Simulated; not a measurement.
Reactions of `NBBF`.

Calculated with an electronic-structure code (gas phase, PBE0-D4/def2-TZVP geometries, no zero-point term in ΔE). CBS: MP2 limit from def2 TZ/QZ plus the TZ coupled-cluster correction, frozen cores. This one scheme is used for every species. DFT in def2-TZVPP. For Ge outer-core shells are correlated without core-valence functions, which leaves a few kJ/mol of doubt a bond. Scalar relativity is left out up to krypton. One conformer a species, not always the lowest.

```tsv
reaction	B2PLYP (kJ/mol)	PBE0-D4 (kJ/mol)
`NBBF` + H₂S → `FBS` + `BN`	-116	-114
`NBBF` + `O[SiH2]S` → `O[SiH2]SBF` + `BN`	-109	-109
`NBBF` + `CNC` → `CN(C)BN` + `BF`	-129	-125
`NBBF` + H₂ → `BN` + `BF`	-56	-46
`NBBF` + `CC(=O)O` → `CC(=O)OBF` + `BN`	-150	-140
`NBBF` + `[NH2][GeH2][OH]` → `[NH2][GeH2][O]BF` + `BN`	-205	-195
`NBBF` + CH₄ → `CBBN` + H–F	148	133
`NBBF` + `[CH3][AlH][OH]` → `[CH3][AlH][O]BN` + `BF`	-151	-141
`NBBF` + `PS` → `NBPS` + `BF`	-33	-35
`NBBF` + `SC1N[SiH2]1` → `FBC1N[SiH2]1` + `NBS`	-170	-171
```

Problem. Give the CCSD(T)/CBS values in the same order. (Estimate.)

Solution. The calculation gave: -111, -107, -128, -49, -146, -197, 137, -145, -35, -167 kJ/mol.

Largest T1 diagnostic: 0.015, for `NBBF`.

Wall times of runs on species here (2 to 14 atoms): PBE0-D4/def2-TZVPP single point (24 runs), 0.05 to 4.7 s each; PBE0-D4/def2-TZVP vibrational analysis (21 runs), 0.15 s to 3 min each. They ran on 2 to 4 threads of various AMD EPYC, Arm Neoverse and Intel Xeon processors (where recorded). Some hosts were shared with other jobs. The program was a development build.
